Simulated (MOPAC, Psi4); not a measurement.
Approach curve of the dimer BCl3 ··· F2 (SMILES ClB(Cl)Cl and FF). Monomers: optimised at B3LYP-D3(BJ) (def2-TZVP), held rigid. Orientation: a higher rigid-body minimum at GFN2-xTB. Only R, the distance of the centres of mass, is varied, so the lowest point isn't the relaxed dimer.

Geometry at R = 5.10 Å (first 4 atoms: monomer A):
```
6

Cl    -1.4146    -1.0219     0.0166
B      0.0000     0.0000    -0.0003
Cl    -0.1776     1.7362     0.0038
Cl     1.5922    -0.7143    -0.0201
F      3.6641    -3.5222    -0.1005
F      4.4162    -2.6624     0.7028
```

Levels of theory: PM7, restricted, heats of formation (MOPAC); SCS-MP2/aug-cc-pVDZ = DF-SCS-MP2/aug-cc-pVDZ, frozen core, counterpoise-corrected run with Psi4 1.11; MP2/aug-cc-pVDZ = DF-MP2/aug-cc-pVDZ, frozen core, counterpoise-corrected (Psi4); SAPT0/jun-cc-pVDZ, frozen core (Psi4).

Interaction energies in kJ/mol:

| R / Å | PM7 | SCS-MP2/aug-cc-pVDZ | MP2/aug-cc-pVDZ |
|---|---|---|---|
| 4.54 | -9.76 | 5.59 | 4.04 |
| 4.68 | -9.67 | 2.38 | 1.17 |
| 4.86 | -8.49 | 0.32 | -0.57 |
| 5.10 | -6.41 | -0.67 | -1.27 |
| 5.30 | -4.90 | -0.85 | -1.28 |
| 5.49 | -3.79 | -0.81 | -1.13 |
| 5.79 | -2.55 | -0.64 | -0.85 |
| 6.07 | -1.74 | -0.48 | -0.63 |
| 6.59 | -0.83 | -0.27 | -0.35 |
| 7.31 | -0.35 | -0.13 | -0.17 |
| 8.28 | -0.14 | -0.05 | -0.07 |
| 9.62 | -0.05 | -0.02 | -0.03 |

Q: Predict the corresponding SAPT0/jun-cc-pVDZ column.

A: 4.54: 6.19; 4.68: 3.12; 4.86: 1.08; 5.10: -0.02; 5.30: -0.32; 5.49: -0.39; 5.79: -0.36; 6.07: -0.28; 6.59: -0.17; 7.31: -0.08; 8.28: -0.03; 9.62: -0.01 (kJ/mol).
